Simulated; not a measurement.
Initial-state core-level shifts of the californium ion Cf+ when its valence configuration changes from [Rn] 5f10 7s1. Calculated with a radial shooting solver on a logarithmic mesh with Libxc functionals: Dirac Kohn-Sham, LDA (Slater exchange, Perdew-Wang correlation), spin-unpolarised, spherical densities, point nucleus; open shells fill j = l - 1/2 first. Shifts are changes of the shell-averaged eigenvalues in eV (positive: less bound).

valence                   1s       3s       4s       6s
5f9.5 6d0.5 7s1       -2.253   -2.519   -2.515   -1.717
5f8.5 6d0.5 7s1 7p1   -9.620  -10.545  -10.512   -7.840
5f10 7p1              -1.120   -1.100   -1.104   -1.146
5f10 6d1              +1.070   +1.097   +1.099   +1.232
5f9.5 7s1.5           -2.912   -3.194   -3.189   -2.447
5f11                  +4.975   +5.426   +5.435   +4.374
5f10 6d0.5 7s0.5      +0.559   +0.572   +0.573   +0.640
5f9 6d1 7s1           -4.596   -5.159   -5.144   -3.436
5f8 6d0.5 7s0.5 7p2  -14.045  -15.354  -15.294  -11.465

Cost: 10 timed runs behind this needed 0.19 to 0.23 s of wall time each (median 0.22 s), on one thread of AMD EPYC 7R43. The hosts were shared, so the times are rough.
